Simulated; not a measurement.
Program: an electronic-structure code. Geometries: PBE0-D4/def2-TZVP. ΔE: electronic, gas phase. CCSD(T)/CBS adds triple-zeta CCSD(T) − MP2 to the extrapolated MP2 energy (def2 sets, frozen cores). Functionals use def2-TZVPP. B3LYP here is the variant with VWN-RPA as its local correlation; programs differ in this. One conformer a species, not always the lowest.

Consider the substitution at a C–C bond: `Cc1ccc(C)[nH]1` + `N=C[SiH3]` → `C/N=C\[SiH3]` + `Cc1ccc[nH]1`.

`Cc1ccc(C)[nH]1`:

```xyz
16

C     0.087    2.165    1.328
C    -0.130    1.065    0.356
C    -0.813    1.031   -0.831
C    -0.703   -0.283   -1.357
C     0.046   -1.023   -0.479
C     0.476   -2.443   -0.515
N     0.384   -0.189    0.554
H     1.150    2.392    1.464
H    -0.399    3.073    0.970
H    -0.330    1.933    2.314
H    -1.337    1.865   -1.273
H    -1.125   -0.652   -2.279
H     0.088   -3.013    0.336
H     0.105   -2.916   -1.424
H     1.566   -2.544   -0.511
H     0.935   -0.460    1.348
```

`N=C[SiH3]`:

Cartesian coordinates in Å:
```
N -0.841 -1.309 0.716
C -0.685 -0.094 0.380
Si 0.875 0.426 -0.550
H -1.725 -1.450 1.211
H -1.435 0.678 0.616
H 1.585 1.466 0.243
H 0.481 1.035 -1.849
H 1.745 -0.752 -0.767
```

`C/N=C\[SiH3]`:

Cartesian coordinates in Å:
```
C -0.836 -0.468 1.347
N -1.200 0.632 0.498
C -0.487 0.904 -0.511
Si 1.092 0.028 -1.118
H -0.691 -0.095 2.365
H -1.669 -1.174 1.387
H 0.071 -1.010 1.039
H -0.828 1.755 -1.111
H 0.832 -1.397 -1.457
H 2.175 0.084 -0.100
H 1.541 0.741 -2.341
```

`Cc1ccc[nH]1`:

```xyz
13

C     1.031   -1.347   -0.907
C     0.178   -0.336   -0.233
C    -1.185   -0.174   -0.214
C    -1.478    0.957    0.590
C    -0.285    1.454    1.040
N     0.708    0.662    0.535
H     0.405   -2.043   -1.465
H     1.620   -1.931   -0.193
H     1.729   -0.889   -1.615
H    -1.894   -0.805   -0.727
H    -2.454    1.360    0.812
H    -0.062    2.298    1.673
H     1.689    0.794    0.703
```

```tsv
level	ΔE (kJ/mol)	difference from CCSD(T)/CBS
LDA (SPW92)	20.5	-11.5
revPBE-D4	25.6	-6.4
r2SCAN-D4	26.9	-5.1
B97M-V	29.7	-2.3
B3LYP-D4	28.4	-3.6
CAM-B3LYP-D4	29.9	-2.1
B2PLYP	30.2	-1.8
r2SCAN	26.6	-5.4
LC-ωPBE	31.6	-0.4
RPA@PBE/def2-TZVPP	32.8	0.8
MP2/def2-SVP	35.1	3.1
CCSD(T)/def2-SVP	33.2	1.2
SCS-MP2/def2-TZVPP	33.2	1.2
MP2/def2-QZVPP	33.2	1.2
SCS-MP2/def2-QZVPP	33.3	1.3
MP2/CBS(def2)	33.4	1.4
CCSD(T)/CBS	32.0	0
```

Largest T1 diagnostic among the species: 0.012.

Leaving LDA and LC-ωPBE aside and taking each functional with its dispersion term where it has one, the values, not all of them listed here, spread over 6.7 kJ/mol, from PBE-D4 to PBE-QIDH. LDA lies −4.4 kJ/mol from PBE without D4. From BLYP to BHLYP (50 % exact exchange), in def2-TZVPP and without D4, ΔE moves by +5.7 kJ/mol.

CCSD(T)/CBS has its own doubt, a few kJ/mol and more with outer-core shells, so smaller differences from it don't rank the levels.

Wall-clock times of runs on species here (8 to 16 atoms): revPBE-D4/def2-TZVPP single point (4 runs), 1.2 to 2.8 s each on 2 to 4 threads, plus one NVIDIA H100 GPU for one of the runs; CAM-B3LYP-D4/def2-TZVPP single point (4 runs), 2 to 4.7 s each on 2 to 4 threads, plus one NVIDIA H100 GPU for one of the runs; B97M-V/def2-TZVPP single point (4 runs), 3.3 to 15 s each on 2 to 4 threads, plus one NVIDIA H100 GPU for one of the runs; PBE0-D4/def2-TZVP vibrational analysis (4 runs), 52 s to 3.1 min each on 2 to 4 threads, plus one NVIDIA H100 GPU for one of the runs. They ran on various AMD EPYC, Arm Neoverse and Intel Xeon processors. The hosts and some GPUs were shared with other jobs. The program was a development build.
